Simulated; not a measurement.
Harmonic frequencies (cm⁻¹) at PBE0-D4/def2-TZVP from the program: 75, 112, 120, 198, 410, 462, 600, 648, 847, 924, 929, 1313, 1463, 1472, 1959, 3077, 3174, 3188.

Each molecule was computed in one conformer, which needn't be the lowest.

(1) Which molecule is it?
A. `[NH2][Al]([NH2])[SH]`
B. `[CH3][Al]([OH])[F]`
C. `[CH3][AlH][SH]`
D. `C[Se][AlH][F]`

## Answers

(1) D.

Wall-clock times of runs on species here: PBE0-D4/def2-TZVP vibrational analysis (4 runs), 60 s to 2.4 min each. They ran on 2 to 4 threads of Arm Neoverse V2 (where recorded). Some shared hosts; development build.
